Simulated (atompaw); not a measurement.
**Building the PAW (atompaw) potential for Pu (Z = 94) (PBEsol, scalar-relativistic).**

```
Element                 : Pu
Generator               : atompaw 4.2.0.5
Type                    : PAW
Functional              : PBEsol
Relativity              : scalar-relativistic
Frozen core             : [Rn]
Valence charge          : 8
Reference configuration : 5f6 6d0 7s2 7p0
Partial waves           : 7s (bound): rc 3.00 bohr; 7s channel at -0.18 Ry: rc 3.00 bohr; 7p (bound, empty): rc 3.00 bohr; 7p channel at 1.2 Ry: rc 3.00 bohr; 6d (bound, empty): rc 3.00 bohr; 6d channel at 0.9 Ry: rc 3.00 bohr; 5f (bound): rc 3.00 bohr; 5f channel at 2.6 Ry: rc 3.00 bohr
Local potential         : bessel scheme, radius 2.20 bohr
Core correction         : smooth core density matched at 1.85 bohr
Augmentation charge     : sinc compensation charge, radius 2.40 bohr; PAW radius 3.00 bohr; waves and projectors: custom polynom gramschmidtortho
```

Poles of the logarithmic derivatives, all-electron (AE) and pseudo (PS). s: poles at 2.4 (AE) and 2.4 (PS) Ry. p: poles at -1.4, 4.2 (AE) and -1.4, 4.2 (PS) Ry. d: poles at 1.0 (AE) and 1.0 (PS) Ry. f: poles at -0.0, 4.0 (AE) and -0.0, 4.3 (PS) Ry. Test radius 3.01 bohr.

- Cutoffs needed: 15 Ry and 25 Ry (the cutoffs (Ry, on a coarse ladder) from which the occupation-weighted sum of valence levels, in a spherical-Bessel basis at the reference potential, stays within 10 and 1 mRy of its value at 400 Ry)
- Ghost test: ghost states, extra bound levels that the all-electron valence spectrum of the same l lacks: s at -52.4 eV, p at -22.3 eV; a true bound ghost makes a file unfit for plane-wave use (spherical-Bessel basis up to 400 Ry, 20 bohr box)
- Lowest eigenvalue of the overlap operator: 0.44 (s channel)
- Overlap eigenvalues printed by atompaw (projector basis): 0.00113, 0.438, 2.22, 6.33, 22.1, 523, 1.27e+04, 1.93e+04
- Share of each valence orbital outside the PAW sphere: 7s 78 %, 7p 96 %, 6d 57 %, 5f 5 %

The atompaw run behind this took 23 s (wall time) on one thread (processor not recorded).
